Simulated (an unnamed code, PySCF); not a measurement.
Al(F)2(Me)(SH2) (CH₅AlF₂S), SMILES S.[Al]([F])([CH3])[F] (of its parts, which are bonded in the computed structure), neutral, multiplicity 1. Atoms are numbered in the order given.

```xyz
10

Al     0.4975     0.4680     0.0777
F      1.4928    -0.7489    -0.5146
F      0.4818     0.5650     1.7548
C      0.0659     2.0134    -1.0092
H     -0.8063     2.5569    -0.6092
H     -0.1619     1.7245    -2.0489
H      0.9073     2.7263    -1.0448
S     -1.6149    -1.0456     0.0127
H     -0.8156    -2.1117    -0.2325
H     -1.5242    -1.1923     1.3565
```
Charge 0, spin multiplicity 1.

Coordinates come from a B3LYP-D3(BJ)/def2-SVP optimisation. The structure was generated by enumeration; whether it is a known compound was not checked.

Two levels are set side by side: PBE-D3(BJ)/def2-SVP (unnamed code) and B3LYP-D3(BJ)/def2-SVP (unnamed code). Each level has its own optimised geometry; the coordinates shown are those of the second. Frequencies come from the Hessian of PySCF at each geometry. Differences are taken from unrounded values.

| quantity | B3LYP-D3(BJ) |
|---|---|
| mean bond length (Å) | 1.546 |
| bond Al1–F2 (Å) | 1.680 |
| bond Al1–F3 (Å) | 1.680 |
| bond Al1–C4 (Å) | 1.938 |
| bond Al1–S8 (Å) | 2.600 |
| bond C4–H5 (Å) | 1.103 |
| bond C4–H6 (Å) | 1.103 |
| bond C4–H7 (Å) | 1.103 |
| bond S8–H9 (Å) | 1.355 |
| bond S8–H10 (Å) | 1.355 |
| highest harmonic wavenumber (cm⁻¹) | 3112 |
| mean harmonic wavenumber (cm⁻¹) | 1069 |
| zero-point energy (kcal/mol) | 36.68 |

What does PBE-D3(BJ) give, and how far is it from B3LYP-D3(BJ)? (An estimate is asked for; the answer gives what the named calculation found.)


| quantity | PBE-D3(BJ) | PBE-D3(BJ) minus B3LYP-D3(BJ) |
|---|---|---|
| mean bond length (Å) | 1.554 | 0.008 |
| bond Al1–F2 (Å) | 1.694 | 0.014 |
| bond Al1–F3 (Å) | 1.694 | 0.014 |
| bond Al1–C4 (Å) | 1.945 | 0.007 |
| bond Al1–S8 (Å) | 2.593 | -0.007 |
| bond C4–H5 (Å) | 1.110 | 0.007 |
| bond C4–H6 (Å) | 1.110 | 0.007 |
| bond C4–H7 (Å) | 1.110 | 0.007 |
| bond S8–H9 (Å) | 1.365 | 0.010 |
| bond S8–H10 (Å) | 1.365 | 0.010 |
| highest harmonic wavenumber (cm⁻¹) | 3072 | -40 |
| mean harmonic wavenumber (cm⁻¹) | 1041 | -28 |
| zero-point energy (kcal/mol) | 35.73 | -0.95 |

Exact exchange shortens and stiffens bonds; PBE has none. Differences between two approximate levels are no errors against the true value.
